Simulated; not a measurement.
`O[BH][SnH2][F]` + `C#CC=C` → `C#CBO` + `C=[CH][SnH2][F]`  (formal exchange of groups at a B–Sn bond)

Gas-phase electronic energies from the program, PBE0-D4/def2-TZVP geometries. CBS: MP2 limit from def2 TZ/QZ plus the TZ coupled-cluster correction, frozen cores. Functionals use def2-TZVPP. HSE06 is defined as in plane-wave codes. def2 core potentials past Kr. For Sn outer-core shells are correlated without core-valence functions, which leaves a few kJ/mol of doubt a bond. Each species was taken in one conformer, which may not be the lowest.

Is it downhill or uphill in electronic energy at CCSD(T)/CBS, and by how much? (Estimate.)

Computed: Downhill: ΔE = -39.0 kJ/mol.

What do these levels give: B2PLYP, PBE, PBE0, HSE06, CCSD(T)/def2-SVP, HF/def2-QZVPP? (Best estimate.)

The program gave: B2PLYP -35.4, PBE -17.8, PBE0 -24.7, HSE06 -24.7, CCSD(T)/def2-SVP -26.6, HF/def2-QZVPP -56.8 kJ/mol.

What do rigid-rotor, harmonic-oscillator terms from PBE0-D4/def2-TZVP frequencies (298.15 K, 1 bar) make of the CCSD(T)/CBS value? (Estimate.)

The calculation gave: ΔZPE = -2.0 kJ/mol, ΔH = -39.9 kJ/mol, ΔS = 14 J/(mol·K), ΔG = -43.9 kJ/mol.

Largest T1 diagnostic among the species: 0.015.

In def2-TZVPP, CCSD(T) changes the Hartree–Fock value by +15.6 kJ/mol (the triples alone add +2.3 kJ/mol) and MP2 changes it by +14.9 kJ/mol. From PBE to PBE0 (25 % exact exchange), in def2-TZVPP and without D4, ΔE moves by −7.0 kJ/mol.

Wall-clock times of runs on species here (7 to 9 atoms): PBE0-D4/def2-TZVPP single point (4 runs), 0.75 to 3 s each; MP2/def2-QZVPP single point (4 runs), 4.3 to 17 s each; PBE0-D4/def2-TZVP relaxation (4 runs), 6.5 to 36 s each; PBE0-D4/def2-TZVP vibrational analysis (4 runs), 33 s to 1.9 min each. They ran on 2 to 4 threads of various AMD EPYC and Arm Neoverse processors. The hosts were shared with other jobs. The program was a development build.
